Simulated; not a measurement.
The same path of ClGeH$_{3}$ (5 atoms, charge 0, multiplicity 1) was run twice with different band settings. Lost on the way: Ge1–Cl2, Ge1–H3. Made: Cl2–H3.

All numbers below come from RKS B3LYP-D4/def2-SVP.

Relaxed end points:

```xyz
5
Properties=species:S:1:pos:R:3
Ge 0.298 0.000 0.074
Cl 0.694 0.000 2.219
H 1.654 0.000 -0.650
H -0.508 1.270 -0.244
H -0.508 -1.270 -0.244
```

```xyz
5
Properties=species:S:1:pos:R:3
Ge -0.236 0.000 -0.837
Cl 1.437 0.000 1.410
H 2.543 0.000 0.739
H -1.056 1.146 -0.079
H -1.056 -1.146 -0.079
```

Common settings: movable images 7; climbing image yes; spring 5.0 eV/Å²; optimiser quadratic models (default); force threshold 0.03 eV/Å; iteration limit 60; end points relaxed.

| run | start path |
| --- | --- |
| 1 | through a guess of the saddle point |
| 2 | straight line |

**Question.** What does each run give, and how far can it be trusted?

**Answer.** Run 1: converged after 9 iterations, highest image 2.328 eV above the first end. A vibrational analysis at the climbing image gives one clearly imaginary mode, 850i cm⁻¹: a first-order saddle point.
Run 2: converged after 7 iterations, highest image 2.328 eV above the first end. Another band between the same ends (7 images) ends at a top of the same energy, where a vibrational analysis finds 1 clearly imaginary mode.
The orbitals stay closed-shell, which can raise the energy where a bond breaks towards radicals; this wasn't checked here.

Wall time of the runs: B3LYP-D4/def2-SVP relaxation (2 runs, 5 atoms), 12 to 18 s each; B3LYP-D4/def2-SVP vibrational analysis, 24 s; B3LYP-D4/def2-SVP path search (2 runs, 5 atoms), 1.8 to 2.2 min each. They ran on one thread of Arm Neoverse V1. Each time covers all that its run computed. The hosts were shared, so the times are rough. The program was a development build.
